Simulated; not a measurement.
Values are calculated unless marked as measured or tabulated.
Ionisation of the francium ion Fr41+, [Kr] 4d10, to [Kr] 4d9 as the strength of local exchange is varied. Code: a radial shooting solver on a logarithmic mesh with Libxc functionals. Model: scalar-relativistic Kohn-Sham, Slater X-alpha exchange (alpha = 2/3 is LDA exchange), no correlation, spin-polarised, spherical densities, finite nucleus; Fermi nuclear charge, rms radius 5.6951 fm.

| alpha | E(Fr41+) (hartree) | exchange (hartree) | IE (eV) | -e of the level emptied (eV) | <r> of it (bohr) |
|---|---|---|---|---|---|
| 0.667 | -23212.8978 | -336.4349 | 2134.1 | 2103.5 (4d) | 0.3465 |
| 0.837 | -23299.5029 | -423.4100 | 2158.5 | 2128.1 (4d) | 0.3446 |
| 0.843 | -23302.5642 | -426.4889 | 2159.4 | 2129.0 (4d) | 0.3445 |
| 0.854 | -23308.1774 | -432.1350 | 2160.9 | 2130.5 (4d) | 0.3444 |
| 0.955 | -23359.7661 | -484.0745 | 2175.5 | 2145.2 (4d) | 0.3433 |
| 1.011 | -23388.4083 | -512.9487 | 2183.6 | 2153.4 (4d) | 0.3427 |

NIST Atomic Spectra Database: 2119 eV (theoretical). The central value is not met in this range of alpha. Open shells are spherical and high-spin; term and fine-structure splittings are not resolved. Spin-orbit splitting is averaged out at the scalar-relativistic level.

Beside tabulated values, note that scalar-relativistic runs lack spin-orbit coupling.

Timing: 12 timed runs behind this took 0.18 to 0.19 s of wall time each (median 0.18 s), on one thread (processor not recorded).
